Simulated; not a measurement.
Br2Sb, charge +1, singlet, geometry from GFN2-xTB (all electrons, no relativity).

Input for the program:
Input:
```yaml
crystal:
  periodic: [false, false, false]
  atoms:
    - {symbol: Sb, position_ang: [0.80022647, 0.43653749, 0.25183252]}
    - {symbol: Br, position_ang: [-0.95108613, 1.05498921, -1.39399681]}
    - {symbol: Br, position_ang: [-0.21495815, -1.69108670, 1.02704085]}
basis:
  gaussian:
    orbitals: STO-3G
hamiltonian:
  xc: hf
total_charge: 1
accuracy: high
```

Estimate the total energy that HF/STO-3G returns for this input.

-11340.5598 Eh

Give the number of basis functions at the level HF/STO-3G.

63
